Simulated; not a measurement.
Reactions of C$_{2}$H$_{6}$BNOS (`OBC=NCS`).

Calculated with an electronic-structure code (gas phase, PBE0-D4/def2-TZVP geometries, no zero-point term in ΔE). CCSD(T)/CBS adds triple-zeta CCSD(T) − MP2 to the extrapolated MP2 energy (def2 sets, frozen cores). This one scheme is used for every species. Double bonds are as drawn, so ΔE can hold a change between cis and trans. DFT in def2-TZVPP. Each species was taken in one conformer, which may not be the lowest.

```tsv
reaction	ωB97X-V (kcal/mol)	r2SCAN-D4 (kcal/mol)	CCSD(T)/CBS(def2) (kcal/mol)
`OB/C=N/CS` → `CC(=N)SBO`	-28.9	-32.8	-29.2
`OB/C=N/CS` + `[SiH2]1SS1` → `OB[SiH]1SS1` + `C=NCS`	4.8	4.5	5.0
`OB/C=N/CS` + HCl → `OBCl` + `C=NCS`	-20.6	-21.1	-20.0
`OB/C=N/CS` → `C=C(N)SBO`	-27.3	-31.1	-28.1
```

Largest T1 diagnostic: 0.015, for `OB[SiH]1SS1`.

Wall-clock times of runs on species here: CCSD(T)/def2-TZVPP single point (8 runs), 0.25 s to 5.9 min each. They ran on 2 to 4 threads of Arm Neoverse V1 or Arm Neoverse V2 (where recorded). Some shared hosts; development build.
